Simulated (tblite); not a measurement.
C4H12O2SSi2.
SMILES with atom numbers: `[CH3:1][S@@:2](=[O:3])[C:4]([SiH3:5])([SiH3:6])[CH2:7][CH:8]=[O:9]` (hydrogens: H10, H11, H12 on C1; H13, H14, H15 on Si5; H16, H17, H18 on Si6; H19, H20 on C7; H21 on C8)

Computed with GFN2-xTB (tblite), gas phase: L-BFGS steps from a force-field or distance-geometry start until the largest atomic force falls under 0.01 eV/Å.

The end geometry, which sets the zero of energy:
```
atom  x, y, z in Å
C1      2.2964   -0.6638    0.7406
S2      0.6744   -0.0956    1.3997
O3      0.9256    1.2590    1.9192
C4     -0.2304    0.1644   -0.1894
Si5     0.7443    1.3418   -1.3208
Si6    -0.6252   -1.5974   -0.8249
C7     -1.4868    0.8793    0.2890
C8     -2.3659   -0.0327    1.0689
O9     -2.2667   -1.2316    1.0412
H10     2.8391    0.1948    0.3647
H11     2.1350   -1.4040   -0.0320
H12     2.8366   -1.1020    1.5747
H13     1.7881    0.5955   -2.0250
H14    -0.2172    1.8852   -2.2863
H15     1.3224    2.4360   -0.5486
H16    -1.9367   -1.6254   -1.4623
H17    -0.3410   -2.6335    0.1606
H18     0.3500   -1.8084   -1.9191
H19    -2.0823    1.2634   -0.5476
H20    -1.2241    1.7400    0.9141
H21    -3.1444    0.4520    1.6828
```

Question: These geometries come from the run, each turned onto the end geometry. Order them by energy, lowest first.
A.
```
atom  x, y, z in Å
C1      2.2939   -0.5980    0.8179
S2      0.5685   -0.2300    1.3809
O3      0.6567    1.1010    2.0036
C4     -0.2411    0.0939   -0.2580
Si5     0.8359    1.2842   -1.2844
Si6    -0.6601   -1.6344   -0.9542
C7     -1.4887    0.8618    0.1598
C8     -2.3182    0.0860    1.1258
O9     -2.0882   -1.0517    1.4407
H10     2.8105    0.3381    0.6313
H11     2.2787   -1.2302   -0.0613
H12     2.7749   -1.1228    1.6400
H13     1.8414    0.5451   -2.0501
H14    -0.0691    1.9758   -2.2072
H15     1.4477    2.2677   -0.3927
H16    -2.0566   -2.0456   -0.8761
H17     0.1820   -2.6207   -0.2742
H18    -0.3016   -1.5830   -2.3855
H19    -2.1112    1.1459   -0.6945
H20    -1.1983    1.7877    0.6735
H21    -3.1659    0.6462    1.5642
```
B.
```
atom  x, y, z in Å
C1      2.3053   -0.6266    0.7717
S2      0.6408   -0.1591    1.4058
O3      0.8291    1.1725    2.0031
C4     -0.2237    0.1467   -0.2001
Si5     0.7705    1.3099   -1.3262
Si6    -0.6665   -1.5805   -0.8913
C7     -1.4796    0.8707    0.2635
C8     -2.3031   -0.0165    1.1301
O9     -2.1801   -1.2138    1.1538
H10     2.7961    0.2696    0.4107
H11     2.1957   -1.3761   -0.0021
H12     2.8627   -1.0299    1.6132
H13     1.8750    0.5736   -1.9432
H14    -0.1420    1.7677   -2.3781
H15     1.2509    2.4550   -0.5604
H16    -2.0220   -1.5400   -1.4331
H17    -0.3847   -2.6850    0.0148
H18     0.2414   -1.7613   -2.0441
H19    -2.1045    1.1793   -0.5818
H20    -1.2210    1.7723    0.8260
H21    -3.0490    0.4887    1.7672
```
C.
```
atom  x, y, z in Å
C1      2.3065   -0.6552    0.7615
S2      0.6692   -0.1188    1.4029
O3      0.8937    1.2335    1.9390
C4     -0.2215    0.1521   -0.1912
Si5     0.7416    1.3280   -1.3311
Si6    -0.6450   -1.5905   -0.8508
C7     -1.4716    0.8759    0.2888
C8     -2.3410   -0.0256    1.0922
O9     -2.2796   -1.2252    1.0386
H10     2.8329    0.2145    0.3919
H11     2.1667   -1.3977   -0.0126
H12     2.8472   -1.0794    1.6016
H13     1.8266    0.6050   -1.9966
H14    -0.2300    1.8107   -2.3167
H15     1.2607    2.4596   -0.5721
H16    -1.9518   -1.5803   -1.4957
H17    -0.3849   -2.6494    0.1159
H18     0.3271   -1.7934   -1.9479
H19    -2.0761    1.2326   -0.5531
H20    -1.2024    1.7520    0.8885
H21    -3.0773    0.4688    1.7466
```
D.
```
atom  x, y, z in Å
C1      2.2997   -0.8498    0.8655
S2      0.7074   -0.1140    1.2779
O3      1.0142    1.2823    1.8399
C4     -0.3226    0.1300   -0.1731
Si5     0.6713    1.2772   -1.2693
Si6    -0.5961   -1.4400   -1.0992
C7     -1.5548    0.8486    0.2483
C8     -2.3841    0.1714    1.2668
O9     -2.0964   -0.9400    1.7487
H10     3.0634   -0.0879    0.6769
H11     2.2299   -1.5082   -0.0071
H12     2.6331   -1.4263    1.7621
H13     2.0776    0.8534   -1.2307
H14     0.1742    1.2349   -2.6565
H15     0.5972    2.6266   -0.6740
H16    -1.7680   -2.2042   -0.7200
H17     0.5847   -2.3303   -0.9119
H18    -0.6473   -1.1763   -2.5432
H19    -2.1464    1.1349   -0.6609
H20    -1.2390    1.8357    0.6782
H21    -3.3069    0.6990    1.5812
```
E.
```
atom  x, y, z in Å
C1      2.2498   -0.8204    0.8943
S2      0.6392   -0.0842    1.4153
O3      0.9772    1.3120    1.7470
C4     -0.2133    0.1060   -0.2194
Si5     0.8015    1.3619   -1.2610
Si6    -0.6274   -1.5569   -1.0675
C7     -1.4908    0.8304    0.2090
C8     -2.3153    0.0981    1.2219
O9     -2.0420   -0.9708    1.6942
H10     2.9298    0.0026    0.7056
H11     2.1353   -1.4495    0.0209
H12     2.6024   -1.4126    1.7354
H13     2.1933    0.9470   -1.3919
H14     0.1723    1.3555   -2.5866
H15     0.7169    2.7117   -0.7175
H16    -1.8612   -2.1595   -0.5806
H17     0.4720   -2.5141   -0.9087
H18    -0.7778   -1.2461   -2.4957
H19    -2.1214    1.0791   -0.6484
H20    -1.2230    1.7792    0.6935
H21    -3.2262    0.6477    1.5397
```

Answer: C (0.005 eV), B (0.021 eV), A (0.144 eV), E (0.252 eV), D (0.964 eV).

In the order of the answer:

```
step  E above end (eV)  largest force (eV/Å)  rms force component (eV/Å)  rms distance from end (Å)  rms bond change (Å)  bond most changed (Å)
 126             0.005                  0.10                       0.024                      0.046                0.001          C4–Si6 -0.003
 114             0.021                  0.07                       0.022                      0.108                0.001         Si6–H18 -0.002
  84             0.144                  0.12                       0.036                      0.348                0.004           C1–S2 +0.011
  22             0.252                  0.08                       0.031                      0.608                0.007          C4–Si5 +0.020
   0             0.964                  3.81                       0.926                      0.633                0.033          C4–Si6 -0.071
```

What follows is the cost of the whole relaxation. The run took 3.0 s of wall time on an Arm Neoverse N1 with one thread, shared host with 64 logical CPUs at a one-minute load of 61.
